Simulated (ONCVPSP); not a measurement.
# Reading a pseudo-wave (Ac (Z = 89))

Columns: radius, all-electron u(r) and pseudo u(r) of the 6d shell (level -3.75 eV) of actinium in the configuration [Xe] 4f14 5d10 6s2 6p6 6d1 7s2; LDA (Perdew-Zunger), non-relativistic, ONCV scheme, ONCVPSP 4.0.1.

```json
{"r (bohr)": "0.163", "all-electron": "-0.0058", "pseudo": "0.0009"}
{"r (bohr)": "0.325", "all-electron": "0.1659", "pseudo": "0.0072"}
{"r (bohr)": "0.488", "all-electron": "-0.0772", "pseudo": "0.0234"}
{"r (bohr)": "0.650", "all-electron": "-0.2627", "pseudo": "0.0525"}
{"r (bohr)": "0.813", "all-electron": "-0.2752", "pseudo": "0.0959"}
{"r (bohr)": "0.975", "all-electron": "-0.1699", "pseudo": "0.1522"}
{"r (bohr)": "1.138", "all-electron": "-0.0148", "pseudo": "0.2192"}
{"r (bohr)": "1.300", "all-electron": "0.1441", "pseudo": "0.2917"}
{"r (bohr)": "1.463", "all-electron": "0.2862", "pseudo": "0.3658"}
{"r (bohr)": "1.625", "all-electron": "0.4011", "pseudo": "0.4357"}
{"r (bohr)": "1.788", "all-electron": "0.4890", "pseudo": "0.4978"}
{"r (bohr)": "1.950", "all-electron": "0.5508", "pseudo": "0.5482"}
{"r (bohr)": "2.113", "all-electron": "0.5910", "pseudo": "0.5854"}
{"r (bohr)": "2.275", "all-electron": "0.6132", "pseudo": "0.6085"}
{"r (bohr)": "2.438", "all-electron": "0.6214", "pseudo": "0.6185"}
{"r (bohr)": "2.600", "all-electron": "0.6187", "pseudo": "0.6173"}
{"r (bohr)": "2.763", "all-electron": "0.6078", "pseudo": "0.6074"}
{"r (bohr)": "2.925", "all-electron": "0.5912", "pseudo": "0.5911"}
{"r (bohr)": "3.088", "all-electron": "0.5705", "pseudo": "0.5704"}
{"r (bohr)": "3.250", "all-electron": "0.5471", "pseudo": "0.5471"}
{"r (bohr)": "3.413", "all-electron": "0.5220", "pseudo": "0.5220"}
{"r (bohr)": "3.575", "all-electron": "0.4961", "pseudo": "0.4961"}
{"r (bohr)": "3.738", "all-electron": "0.4698", "pseudo": "0.4698"}
{"r (bohr)": "3.900", "all-electron": "0.4439", "pseudo": "0.4439"}
{"r (bohr)": "4.063", "all-electron": "0.4182", "pseudo": "0.4182"}
{"r (bohr)": "4.225", "all-electron": "0.3933", "pseudo": "0.3933"}
```

Task: How many radial nodes do the two functions have?

Result: The all-electron 6d function has n − l − 1 = 3; the pseudo-wave has 0, since the states of the same l below it are removed with the core.

Task: At about which radius was the pseudo-wave matched?

Result: 3.25 bohr. The columns agree to 0.0005 from 2.76 bohr on; several derivatives are matched, so the curves merge somewhat inside the radius.

Task: Is the pseudo-wave norm-conserving?

Result: Yes: the ONCV scheme keeps the norm inside the radius equal to the all-electron one, which fixes the energy derivative of the logarithmic derivative at the level.

Run time: the ONCVPSP run behind this took 7 s on one thread (processor not recorded).
